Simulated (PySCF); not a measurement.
**r²SCAN beside CCSD(T) along the sixth-period p block: bonds to F**

r²SCAN and CCSD(T) in PySCF with def2-SVP on every atom (core potentials on Tl, Pb, Bi, At), for the lowest determinant that a PBE0 search found; no spin–orbit coupling.

```tsv
molecule	state (unpaired electrons)	r²SCAN Re (Å)	r²SCAN ωe (cm⁻¹)	r²SCAN De (eV)	CCSD(T) Re (Å)	CCSD(T) ωe (cm⁻¹)	CCSD(T) De (eV)
TlF	singlet (closed shell)	2.097	510	5.05	2.095	516	4.55
PbF	doublet (π ↑)	2.069	545	4.46	2.069	549	3.90
BiF	triplet (π ↑↑)	2.051	566	3.66	2.055	564	3.03
AtF	singlet (closed shell)	2.048	574	2.65	?	?	?
```

(1) Estimate the CCSD(T) values of AtF by adding the mean shift from r²SCAN to CCSD(T) of the other rows, and compare with the calculation.

(2) What are the mean differences of r²SCAN from CCSD(T) over the whole series?

In a basis of this size CCSD(T) is itself not converged; it tends to give bonds that are too long and too weak.

Correlated steps freeze 5 core orbitals. Correlated levels converge slowly with the basis: in double zeta they bind strong bonds too weakly, by up to about 1 eV, and carry superposition errors of some tenths. Spin–orbit coupling is left out, which matters for elements this heavy, above all for dissociation energies. Where the molecule has an RHF reference, its open-shell atoms are computed with UHF. States were picked by a PBE0 search and need not be the measured ground states.

Results:

(1) The mean shifts are +0.1 pm, +3 cm⁻¹ and -0.56 eV, which give 2.049 Å, 577 cm⁻¹ and 2.09 eV. CCSD(T)/def2-SVP gives Re = 2.058 Å, ωe = 557 cm⁻¹, De = 2.18 eV.

(2) Re -0.3 pm, ωe +2 cm⁻¹, De +0.54 eV.
